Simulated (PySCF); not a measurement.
Isomers of C7H11FO2.

All values: PBE0/pcSseg-1 (PySCF) at GFN2-xTB geometries, gas phase, one conformer each.

Problem. Rank by the lowest IAO charge on any atom, highest value first.
A. `[CH2:1]=[CH:2][CH2:3][C@:4]([CH3:5])([O:6][CH3:7])[C:8](=[O:9])[F:10]` with C1–C2–C3–C4 120°, C2–C3–C4–C5 -173°, C3–C4–O6–C7 177°, C3–C4–C8–O9 114°
B. `[CH3:1][CH2:2][C@@H:3]([F:4])[C:5](=[O:6])[O:7][CH:8]1[CH2:9][CH2:10]1` with C1–C2–C3–F4 -64°, C2–C3–C5–O6 69°, C3–C5–O7–C8 179°, C5–O7–C8–C9 147°
C. `[CH3:1][CH2:2][C@@:3]1([O:4][CH3:5])[CH2:6][C@H:7]1[C:8](=[O:9])[F:10]` with C1–C2–C3–O4 58°, C2–C3–O4–C5 73°, C6–C7–C8–O9 21°
D. `[CH3:1][O:2][C:3]1([C:4](=[O:5])[F:6])[CH2:7][CH2:8][CH2:9][CH2:10]1` with C1–O2–C3–C4 62°, O2–C3–C4–O5 7°, O2–C3–C7–C8 -131°, C3–C7–C8–C9 35°, C7–C8–C9–C10 -43°, C8–C9–C10–C3 34°

Solution. D (-0.386 e), C (-0.419 e), A (-0.438 e), B (-0.475 e).

Problem. Rank by the lowest Hirshfeld charge on any atom, highest value first.
A. `[CH3:1][O:2][C@@H:3]1[CH2:4][CH2:5][CH2:6][C@@H:7]1[C:8](=[O:9])[F:10]` with C1–O2–C3–C4 -83°, C6–C7–C8–O9 -6°, O2–C3–C4–C5 -80°, C3–C4–C5–C6 -43°, C4–C5–C6–C7 33°, C5–C6–C7–C8 108°
B. `[CH3:1][O:2][C@@H:3]1[CH2:4][C@H:5]([F:6])[CH2:7][C@@H:8]2[O:9][C@H:10]12` with C1–O2–C3–C4 -170°, O2–C3–C4–C5 -179°, C3–C4–C5–F6 -171°, C4–C5–C7–C8 -45°, C5–C7–C8–O9 80°
C. `[CH2:1]=[CH:2][CH2:3][C@:4]([CH3:5])([O:6][CH3:7])[C:8](=[O:9])[F:10]` with C1–C2–C3–C4 120°, C2–C3–C4–C5 -173°, C3–C4–O6–C7 177°, C3–C4–C8–O9 114°
D. `[CH3:1][CH2:2][C@@H:3]([F:4])[C:5](=[O:6])[O:7][CH:8]1[CH2:9][CH2:10]1` with C1–C2–C3–F4 -64°, C2–C3–C5–O6 69°, C3–C5–O7–C8 179°, C5–O7–C8–C9 147°
E. `[CH3:1][CH2:2][O:3][C:4]1=[CH:5][CH2:6][CH2:7][C@@H:8]([F:9])[O:10]1` with C1–C2–O3–C4 179°, C2–O3–C4–C5 -179°, C4–C5–C6–C7 -19°, C5–C6–C7–C8 48°, C6–C7–C8–F9 -178°, C7–C8–O10–C4 39°

Solution. E (-0.133 e), B (-0.151 e), C (-0.207 e), A (-0.219 e), D (-0.261 e).

Problem. Rank by LUMO energy, highest first.
A. `[CH3:1][CH2:2][C@@:3]1([O:4][CH3:5])[CH2:6][C@H:7]1[C:8](=[O:9])[F:10]` with C1–C2–C3–O4 58°, C2–C3–O4–C5 73°, C6–C7–C8–O9 21°
B. `[CH3:1][CH2:2][O:3][C:4]1=[CH:5][CH2:6][CH2:7][C@@H:8]([F:9])[O:10]1` with C1–C2–O3–C4 179°, C2–O3–C4–C5 -179°, C4–C5–C6–C7 -19°, C5–C6–C7–C8 48°, C6–C7–C8–F9 -178°, C7–C8–O10–C4 39°
C. `[CH3:1][CH2:2][C@@H:3]([F:4])[C:5](=[O:6])[O:7][CH:8]1[CH2:9][CH2:10]1` with C1–C2–C3–F4 -64°, C2–C3–C5–O6 69°, C3–C5–O7–C8 179°, C5–O7–C8–C9 147°
D. `[CH3:1][O:2]/[CH:3]=[C:4](/[C:5](=[O:6])[F:7])[CH:8]([CH3:9])[CH3:10]` with C1–O2–C3–C4 177°, C3–C4–C5–O6 177°, C3–C4–C8–C9 122°
E. `[CH3:1][O:2][C@@H:3]1[CH2:4][CH2:5][CH2:6][C@@H:7]1[C:8](=[O:9])[F:10]` with C1–O2–C3–C4 -83°, C6–C7–C8–O9 -6°, O2–C3–C4–C5 -80°, C3–C4–C5–C6 -43°, C4–C5–C6–C7 33°, C5–C6–C7–C8 108°

Solution. B (1.10 eV), C (0.11 eV), E (-0.03 eV), A (-0.53 eV), D (-1.33 eV).

All values together:

```csv
SMILES,μ (D),HOMO (eV),LUMO (eV),lowest IAO charge (e),highest IAO charge (e),lowest Hirshfeld charge (e),highest Hirshfeld charge (e)
CO[C@@H]1C[C@H](F)C[C@@H]2O[C@@H]21,3.43,-7.47,1.15,-0.397 (O),+0.190 (C),-0.151 (O),+0.067 (C)
CO[C@@H]1CCC[C@@H]1C(=O)F,4.23,-7.75,-0.03,-0.395 (O),+0.628 (C),-0.219 (O),+0.234 (C)
CCOC1=CCC[C@@H](F)O1,0.69,-5.98,1.10,-0.423 (C),+0.371 (C),-0.133 (C),+0.135 (C)
CO/C=C(/C(=O)F)C(C)C,5.34,-7.21,-1.33,-0.421 (C),+0.588 (C),-0.217 (O),+0.219 (C)
CC[C@@]1(OC)C[C@H]1C(=O)F,3.96,-7.88,-0.53,-0.419 (C),+0.609 (C),-0.220 (O),+0.239 (C)
COC1(C(=O)F)CCCC1,2.83,-7.75,-0.42,-0.386 (O),+0.589 (C),-0.209 (O),+0.234 (C)
C=CC[C@](C)(OC)C(=O)F,2.75,-7.68,-0.43,-0.438 (C),+0.593 (C),-0.207 (O),+0.232 (C)
CC[C@@H](F)C(=O)OC1CC1,1.07,-8.01,0.11,-0.475 (O),+0.506 (C),-0.261 (O),+0.207 (C)
```

Conformers: `[CH3:1][O:2][C@@H:3]1[CH2:4][C@H:5]([F:6])[CH2:7][C@@H:8]2[O:9][C@H:10]12` with C1–O2–C3–C4 -170°, O2–C3–C4–C5 -179°, C3–C4–C5–F6 -171°, C4–C5–C7–C8 -45°, C5–C7–C8–O9 80°; `[CH3:1][O:2][C@@H:3]1[CH2:4][CH2:5][CH2:6][C@@H:7]1[C:8](=[O:9])[F:10]` with C1–O2–C3–C4 -83°, C6–C7–C8–O9 -6°, O2–C3–C4–C5 -80°, C3–C4–C5–C6 -43°, C4–C5–C6–C7 33°, C5–C6–C7–C8 108°; `[CH3:1][CH2:2][O:3][C:4]1=[CH:5][CH2:6][CH2:7][C@@H:8]([F:9])[O:10]1` with C1–C2–O3–C4 179°, C2–O3–C4–C5 -179°, C4–C5–C6–C7 -19°, C5–C6–C7–C8 48°, C6–C7–C8–F9 -178°, C7–C8–O10–C4 39°; `[CH3:1][O:2]/[CH:3]=[C:4](/[C:5](=[O:6])[F:7])[CH:8]([CH3:9])[CH3:10]` with C1–O2–C3–C4 177°, C3–C4–C5–O6 177°, C3–C4–C8–C9 122°; `[CH3:1][CH2:2][C@@:3]1([O:4][CH3:5])[CH2:6][C@H:7]1[C:8](=[O:9])[F:10]` with C1–C2–C3–O4 58°, C2–C3–O4–C5 73°, C6–C7–C8–O9 21°; `[CH3:1][O:2][C:3]1([C:4](=[O:5])[F:6])[CH2:7][CH2:8][CH2:9][CH2:10]1` with C1–O2–C3–C4 62°, O2–C3–C4–O5 7°, O2–C3–C7–C8 -131°, C3–C7–C8–C9 35°, C7–C8–C9–C10 -43°, C8–C9–C10–C3 34°; `[CH2:1]=[CH:2][CH2:3][C@:4]([CH3:5])([O:6][CH3:7])[C:8](=[O:9])[F:10]` with C1–C2–C3–C4 120°, C2–C3–C4–C5 -173°, C3–C4–O6–C7 177°, C3–C4–C8–O9 114°; `[CH3:1][CH2:2][C@@H:3]([F:4])[C:5](=[O:6])[O:7][CH:8]1[CH2:9][CH2:10]1` with C1–C2–C3–F4 -64°, C2–C3–C5–O6 69°, C3–C5–O7–C8 179°, C5–O7–C8–C9 147°.

Run times: 8 timed runs behind this (PBE0/pcSseg-1 NMR shielding; inputs of 21 atoms) took 40 s to 4.8 min of wall time each (median 48 s), on one thread of various Arm Neoverse processors (where recorded). Some hosts were shared with other jobs, which can slow a run.
